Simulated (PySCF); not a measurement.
**Spin-rotation constants: closo-1,2-C2B8**

Geometry:
```json
{"atom": "B1", "x (Å)": "0.201", "y (Å)": "0.580", "z (Å)": "-1.397"}
{"atom": "C2", "x (Å)": "-0.216", "y (Å)": "0.795", "z (Å)": "1.073"}
{"atom": "B3", "x (Å)": "1.294", "y (Å)": "0.771", "z (Å)": "0.083"}
{"atom": "B4", "x (Å)": "1.105", "y (Å)": "-0.789", "z (Å)": "-0.687"}
{"atom": "B5", "x (Å)": "-0.746", "y (Å)": "-0.881", "z (Å)": "-0.991"}
{"atom": "B6", "x (Å)": "0.768", "y (Å)": "-0.574", "z (Å)": "1.139"}
{"atom": "C7", "x (Å)": "-0.050", "y (Å)": "1.637", "z (Å)": "-0.189"}
{"atom": "B8", "x (Å)": "-1.033", "y (Å)": "-0.663", "z (Å)": "0.842"}
{"atom": "B9", "x (Å)": "0.054", "y (Å)": "-1.800", "z (Å)": "0.211"}
{"atom": "B10", "x (Å)": "-1.320", "y (Å)": "0.641", "z (Å)": "-0.347"}
{"atom": "H11", "x (Å)": "0.355", "y (Å)": "1.030", "z (Å)": "-2.470"}
{"atom": "H12", "x (Å)": "-0.393", "y (Å)": "1.366", "z (Å)": "1.977"}
{"atom": "H13", "x (Å)": "2.261", "y (Å)": "1.389", "z (Å)": "0.327"}
{"atom": "H14", "x (Å)": "2.005", "y (Å)": "-1.289", "z (Å)": "-1.254"}
{"atom": "H15", "x (Å)": "-1.365", "y (Å)": "-1.456", "z (Å)": "-1.809"}
{"atom": "H16", "x (Å)": "1.365", "y (Å)": "-0.753", "z (Å)": "2.136"}
{"atom": "H17", "x (Å)": "-0.108", "y (Å)": "2.714", "z (Å)": "-0.161"}
{"atom": "H18", "x (Å)": "-1.898", "y (Å)": "-0.915", "z (Å)": "1.599"}
{"atom": "H19", "x (Å)": "0.089", "y (Å)": "-2.962", "z (Å)": "0.353"}
{"atom": "H20", "x (Å)": "-2.369", "y (Å)": "1.159", "z (Å)": "-0.435"}
```

Computed with GIAO PBE0/def2-SVP magnetisability, rotational g tensor and spin-rotation constants, non-relativistic, gas phase in PySCF 2.14.0. Geometry: GFN2-xTB.

**Question.** Give the nuclear spin-rotation constants along the inertial axes (H = +C I·J) beside the isotropic shieldings.

**Answer.** Rotational constants 2.5726, 2.1051, 2.0900 GHz. A star marks the isotopologue with that one atom substituted, in its own axes.
```
atom  isotope  Caa (kHz)  Cbb (kHz)  Ccc (kHz)  mean (kHz)  σ (ppm)
  B1      11B      0.461      0.157      0.448       0.355    121.9
  B3      11B      0.429      0.409      0.092       0.310    132.5
  B4      11B      0.500      0.184      0.197       0.293    138.3
  B5      11B      0.500      0.182      0.198       0.293    138.3
  B6      11B      0.530      0.201      0.120       0.284    140.8
  B8      11B      0.530      0.202      0.119       0.284    140.8
  B9      11B      0.940      0.434      0.463       0.612     67.5
 B10      11B      0.429      0.408      0.092       0.310    132.5
 H11       1H     -0.172     -0.203     -0.011      -0.129     29.1
 H12       1H     -0.218     -0.213     -0.013      -0.148     28.6
 H13       1H     -0.186     -0.014     -0.197      -0.132     29.1
 H14       1H     -0.192     -0.117     -0.108      -0.139     30.1
 H15       1H     -0.192     -0.118     -0.107      -0.139     30.1
 H16       1H     -0.213     -0.118     -0.111      -0.147     30.5
 H17       1H      0.080     -0.201     -0.191      -0.104     26.7
 H18       1H     -0.213     -0.116     -0.112      -0.147     30.5
 H19       1H      0.241     -0.182     -0.177      -0.040     24.6
 H20       1H     -0.186     -0.013     -0.198      -0.132     29.1
  C2     13C*      0.563      0.319      0.319       0.400    144.6
  C7     13C*      0.418      0.407      0.313       0.380    148.7
```
For the geometry as given, no vibrational averaging.

Timing: the PySCF run behind this (20 atoms in its input) took 53 s on one thread of AMD EPYC 7R43, with a peak memory of 0.83 GiB. The host was shared with other jobs.
